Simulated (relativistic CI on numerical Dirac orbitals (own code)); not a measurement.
# Calculated levels, Md XLV

These numbers are calculated, not measured: Dirac-Coulomb-Breit CI, KLI orbitals optimised for each configuration, a model potential for QED, unscaled Slater integrals (own radial code, finite nucleus).

Configuration list (outside the closed core [Ar] 3d10): 4s²4p⁶4d¹⁰4f¹¹, 4s²4p⁶4d⁹4f¹², 4s²4p⁶4d¹⁰4f¹⁰5s, 4s²4p⁶4d⁸4f¹³, 4s²4p⁶4d¹⁰4f⁹5s², 4s²4p⁶4d¹⁰4f¹⁰5p, 4s²4p⁵4d¹⁰4f¹², 4s²4p⁶4d¹⁰4f⁹5s5p, 4s²4p⁶4d¹⁰4f¹⁰5d, 4s²4p⁶4d⁹4f¹¹5s, 4s²4p⁶4d¹⁰4f⁹5p², 4s²4p⁴4d¹⁰4f¹³, 4s²4p⁶4d⁹4f¹⁰5s², 4s4p⁶4d¹⁰4f¹², 4s²4p⁵4d⁹4f¹³, 4s²4p⁶4d¹⁰4f¹⁰6s, 4p⁶4d¹⁰4f¹³, 4s4p⁶4d⁹4f¹³, 4s4p⁶4d¹⁰4f¹¹5s, 4s4p⁵4d¹⁰4f¹³, 4p⁶4d¹⁰4f¹²5s, 4p⁶4d¹⁰4f¹²5p. Levels of other configurations are missing.

The lowest level is 4s²4p⁶4d¹⁰4f¹¹ ⁴I°15/2, with 79 % of that term; Hund's rules for 4s²4p⁶4d¹⁰4f¹¹ give ⁴I° with J = 15/2, in agreement.

| No. | Configuration | Term | J | E (eV) | % | Landé g | jj configuration (%) |
| --- | --- | --- | --- | --- | --- | --- | --- |
| 1 | 4s²4p⁶4d¹⁰4f¹¹ | ⁴I° | 15/2 | 0.000 | 79 | 1.163 | 4f7/2^5 (96) |
| 2 | 4s²4p⁶4d¹⁰4f¹¹ | ²G° | 9/2 | 5.021 | 46 | 1.142 | 4f7/2^5 (99) |
| 3 | 4s²4p⁶4d¹⁰4f¹¹ | ²H° | 11/2 | 7.069 | 51 | 1.132 | 4f7/2^5 (96) |
| 4 | 4s²4p⁶4d¹⁰4f¹¹ | ²P° | 3/2 | 8.195 | 39 | 1.181 | 4f7/2^5 (99) |
| 5 | 4s²4p⁶4d¹⁰4f¹¹ | ²D° | 5/2 | 14.437 | 59 | 1.150 | 4f7/2^5 (94) |
| 6 | 4s²4p⁶4d¹⁰4f¹¹ | ²F° | 7/2 | 17.797 | 47 | 1.147 | 4f7/2^5 (92) |
| 7 | 4s²4p⁶4d¹⁰4f¹¹ | ⁴I° | 13/2 | 19.713 | 93 | 1.089 | 4f5/2^5 4f7/2^6 (98) |
| 8 | 4s²4p⁶4d¹⁰4f¹¹ | ²H° | 9/2 | 24.435 | 39 | 1.030 | 4f5/2^5 4f7/2^6 (99) |
| 9 | 4s²4p⁶4d¹⁰4f¹¹ | ⁴G° | 11/2 | 25.797 | 42 | 1.125 | 4f5/2^5 4f7/2^6 (95) |
| 10 | 4s²4p⁶4d¹⁰4f¹¹ | ⁴F° | 7/2 | 26.242 | 62 | 1.104 | 4f5/2^5 4f7/2^6 (99) |
| 11 | 4s²4p⁶4d¹⁰4f¹¹ | ⁴S° | 3/2 | 27.000 | 49 | 1.314 | 4f5/2^5 4f7/2^6 (99) |
| 12 | 4s²4p⁶4d¹⁰4f¹¹ | ²K° | 15/2 | 27.308 | 59 | 1.059 | 4f5/2^5 4f7/2^6 (94) |
| 13 | 4s²4p⁶4d¹⁰4f¹¹ | ⁴G° | 9/2 | 29.353 | 70 | 1.159 | 4f5/2^5 4f7/2^6 (98) |
| 14 | 4s²4p⁶4d¹⁰4f¹¹ | ²D° | 5/2 | 30.265 | 50 | 1.154 | 4f5/2^5 4f7/2^6 (96) |
| 15 | 4s²4p⁶4d¹⁰4f¹¹ | ²P° | 1/2 | 31.606 | 79 | 0.520 | 4f5/2^5 4f7/2^6 (99) |
| 16 | 4s²4p⁶4d¹⁰4f¹¹ | ²I° | 13/2 | 32.536 | 65 | 1.021 | 4f5/2^5 4f7/2^6 (98) |
| 17 | 4s²4p⁶4d¹⁰4f¹¹ | ²I° | 11/2 | 33.533 | 47 | 1.021 | 4f5/2^5 4f7/2^6 (97) |
| 18 | 4s²4p⁶4d¹⁰4f¹¹ | ⁴D° | 3/2 | 34.318 | 41 | 0.983 | 4f5/2^5 4f7/2^6 (96) |
| 19 | 4s²4p⁶4d¹⁰4f¹¹ | ²L° | 17/2 | 34.534 | 100 | 1.052 | 4f5/2^5 4f7/2^6 (100) |
| 20 | 4s²4p⁶4d¹⁰4f¹¹ | ⁴D° | 7/2 | 34.844 | 66 | 1.290 | 4f5/2^5 4f7/2^6 (93) |
| 21 | 4s²4p⁶4d¹⁰4f¹¹ | ⁴G° | 5/2 | 34.902 | 36 | 0.881 | 4f5/2^5 4f7/2^6 (97) |
| 22 | 4s²4p⁶4d¹⁰4f¹¹ | ²H° | 9/2 | 39.684 | 63 | 0.967 | 4f5/2^5 4f7/2^6 (92) |
| 23 | 4s²4p⁶4d¹⁰4f¹¹ | ⁴I° | 11/2 | 42.238 | 65 | 1.011 | 4f5/2^4 4f7/2^7 (97) |
| 24 | 4s²4p⁶4d¹⁰4f¹¹ | ²G° | 7/2 | 44.850 | 78 | 0.944 | 4f5/2^5 4f7/2^6 (78) |
| 25 | 4s²4p⁶4d¹⁰4f¹¹ | ⁴I° | 9/2 | 45.349 | 41 | 0.973 | 4f5/2^4 4f7/2^7 (94) |
| 26 | 4s²4p⁶4d¹⁰4f¹¹ | ⁴F° | 5/2 | 49.219 | 47 | 1.028 | 4f5/2^4 4f7/2^7 (98) |
| 27 | 4s²4p⁶4d¹⁰4f¹¹ | ⁴F° | 3/2 | 49.616 | 31 | 1.129 | 4f5/2^4 4f7/2^7 (97) |
| 28 | 4s²4p⁶4d¹⁰4f¹¹ | ²G° | 7/2 | 50.400 | 53 | 0.950 | 4f5/2^4 4f7/2^7 (83) |
| 29 | 4s²4p⁶4d¹⁰4f¹¹ | ²K° | 13/2 | 50.481 | 60 | 0.986 | 4f5/2^4 4f7/2^7 (96) |
| 30 | 4s²4p⁶4d¹⁰4f¹¹ | ²L° | 15/2 | 54.134 | 78 | 0.963 | 4f5/2^4 4f7/2^7 (98) |
| 31 | 4s²4p⁶4d¹⁰4f¹¹ | ²F° | 5/2 | 54.450 | 42 | 0.915 | 4f5/2^4 4f7/2^7 (54) |
| 32 | 4s²4p⁶4d¹⁰4f¹¹ | ²D° | 3/2 | 54.792 | 40 | 0.999 | 4f5/2^4 4f7/2^7 (96) |
| 33 | 4s²4p⁶4d¹⁰4f¹¹ | ²F° | 7/2 | 55.169 | 51 | 1.113 | 4f5/2^4 4f7/2^7 (95) |
| 34 | 4s²4p⁶4d¹⁰4f¹¹ | ⁴D° | 1/2 | 55.655 | 79 | 0.128 | 4f5/2^4 4f7/2^7 (99) |
| 35 | 4s²4p⁶4d¹⁰4f¹¹ | ²H° | 11/2 | 56.393 | 49 | 1.017 | 4f5/2^4 4f7/2^7 (99) |
| 36 | 4s²4p⁶4d¹⁰4f¹¹ | ²F° | 5/2 | 56.462 | 50 | 1.028 | 4f5/2^5 4f7/2^6 (54) |
| 37 | 4s²4p⁶4d¹⁰4f¹¹ | ²G° | 9/2 | 61.975 | 64 | 1.029 | 4f5/2^4 4f7/2^7 (79) |
| 38 | 4s²4p⁶4d¹⁰4f¹¹ | ²H° | 9/2 | 67.038 | 45 | 0.922 | 4f5/2^3 4f7/2^8 (83) |
| 39 | 4s²4p⁶4d¹⁰4f¹¹ | ²D° | 3/2 | 74.643 | 56 | 0.883 | 4f5/2^3 4f7/2^8 (97) |
| 40 | 4s²4p⁶4d¹⁰4f¹¹ | ²F° | 7/2 | 76.145 | 83 | 1.116 | 4f5/2^4 4f7/2^7 (95) |
| 41 | 4s²4p⁶4d¹⁰4f¹¹ | ²F° | 5/2 | 81.164 | 62 | 0.877 | 4f5/2^3 4f7/2^8 (95) |
| 42 | 4f¹⁰(5I)5s | ⁶I | 17/2 | 334.323 | 56 | 1.226 | 4f7/2^4 5s (94) |
| 43 | 4f¹⁰(5I)5s | ⁴I | 15/2 | 337.141 | 40 | 1.122 | 4f7/2^4 5s (96) |
| 44 | 4f¹⁰(3G)5s | ⁴G | 11/2 | 342.115 | 48 | 1.253 | 4f7/2^4 5s (96) |
| 45 | 4f¹⁰(1D)5s | ²D | 5/2 | 343.785 | 26 | 1.364 | 4f7/2^4 5s (98) |
| 46 | 4f¹⁰(3G)5s | ²G | 9/2 | 343.896 | 31 | 1.085 | 4f7/2^4 5s (97) |
| 47 | 4f¹⁰(1D)5s | ²D | 3/2 | 344.637 | 35 | 0.994 | 4f7/2^4 5s (99) |
| 48 | 4f¹⁰(3H)5s | ⁴H | 13/2 | 346.498 | 47 | 1.234 | 4f7/2^4 5s (88) |
| 49 | 4f¹⁰(3H)5s | ²H | 11/2 | 348.539 | 31 | 1.094 | 4f7/2^4 5s (88) |
| 50 | 4f¹⁰(3F)5s | ⁴F | 9/2 | 348.717 | 52 | 1.290 | 4f7/2^4 5s (91) |
| 51 | 4f¹⁰(3F)5s | ⁴F | 9/2 | 349.899 | 37 | 1.230 | 4f7/2^4 5s (94) |
| 52 | 4f¹⁰(3F)5s | ²F | 7/2 | 350.274 | 30 | 1.066 | 4f7/2^4 5s (91) |
| 53 | 4f¹⁰(3F)5s | ²F | 7/2 | 350.999 | 27 | 1.027 | 4f7/2^4 5s (92) |
| 54 | 4f¹⁰(5I)5s | ⁶I | 15/2 | 354.569 | 66 | 1.189 | 4f5/2^5 4f7/2^5 5s (95) |
| 55 | 4f¹⁰(1D)5s | ²D | 5/2 | 355.370 | 29 | 1.380 | 4f7/2^4 5s (82) |
| 56 | 4f¹⁰(1D)5s | ²D | 3/2 | 356.208 | 35 | 0.960 | 4f7/2^4 5s (84) |
| 57 | 4f¹⁰(5I)5s | ⁴I | 13/2 | 356.293 | 40 | 1.082 | 4f5/2^5 4f7/2^5 5s (96) |
| 58 | 4f¹⁰(5I)5s | ⁶I | 17/2 | 358.601 | 34 | 1.146 | 4f5/2^5 4f7/2^5 5s (91) |
| 59 | 4f¹⁰(5I)5s | ⁴I | 15/2 | 360.318 | 35 | 1.041 | 4f5/2^5 4f7/2^5 5s (95) |
| 60 | 4f¹⁰(5F)5s | ⁶F | 11/2 | 361.287 | 43 | 1.237 | 4f5/2^5 4f7/2^5 5s (93) |
| 61 | 4f¹⁰(5G)5s | ⁶G | 13/2 | 362.019 | 41 | 1.248 | 4f5/2^5 4f7/2^5 5s (93) |
| 62 | 4f¹⁰(5F)5s | ⁶F | 9/2 | 362.321 | 28 | 1.151 | 4f5/2^5 4f7/2^5 5s (97) |
| 63 | 4f¹⁰(5F)5s | ⁶F | 7/2 | 362.369 | 30 | 1.103 | 4f5/2^5 4f7/2^5 5s (96) |
| 64 | 4f¹⁰(5F)5s | ⁴F | 9/2 | 362.807 | 28 | 1.057 | 4f5/2^5 4f7/2^5 5s (94) |
| 65 | 4f¹⁰(3L)5s | ⁴L | 19/2 | 362.979 | 80 | 1.132 | 4f5/2^5 4f7/2^5 5s (100) |
| 66 | 4f¹⁰(3D)5s | ⁴D | 1/2 | 363.385 | 53 | 0.058 | 4f5/2^5 4f7/2^5 5s (98) |
| 67 | 4f¹⁰(5S)5s | ⁶S | 5/2 | 363.485 | 29 | 1.417 | 4f5/2^5 4f7/2^5 5s (93) |
| 68 | 4f¹⁰(5F)5s | ⁴F | 7/2 | 363.900 | 35 | 1.176 | 4f5/2^5 4f7/2^5 5s (97) |
| 69 | 4f¹⁰(5G)5s | ⁶G | 11/2 | 364.244 | 33 | 1.162 | 4f5/2^5 4f7/2^5 5s (92) |
| 70 | 4f¹⁰(3D)5s | ²D | 3/2 | 364.609 | 28 | 1.057 | 4f5/2^5 4f7/2^5 5s (99) |

Energies count from the lowest computed level; ° marks odd parity. Percentages are summed over parent terms; the parents shown are those of the largest component, closed shells are left out there. Filled j subshells are mostly left out of the jj labels.

The mean weight of the leading LS term, summed over parents, in these 70 levels is 50 %, and that of the leading jj configuration (from the same eigenvectors) 93 %, so jj coupling describes them better and the LS labels are nominal.

At this charge energies of transitions that change n are usually good to better than 1 %, and those within a shell (Δn = 0) to a few per cent.

LS names give the leading component of a level, which can be under half, so a name can repeat, a term be missing and a line seem to break the LS rules.

Cost: the calculation behind this took 20 s (wall time) on one thread (processor not recorded).
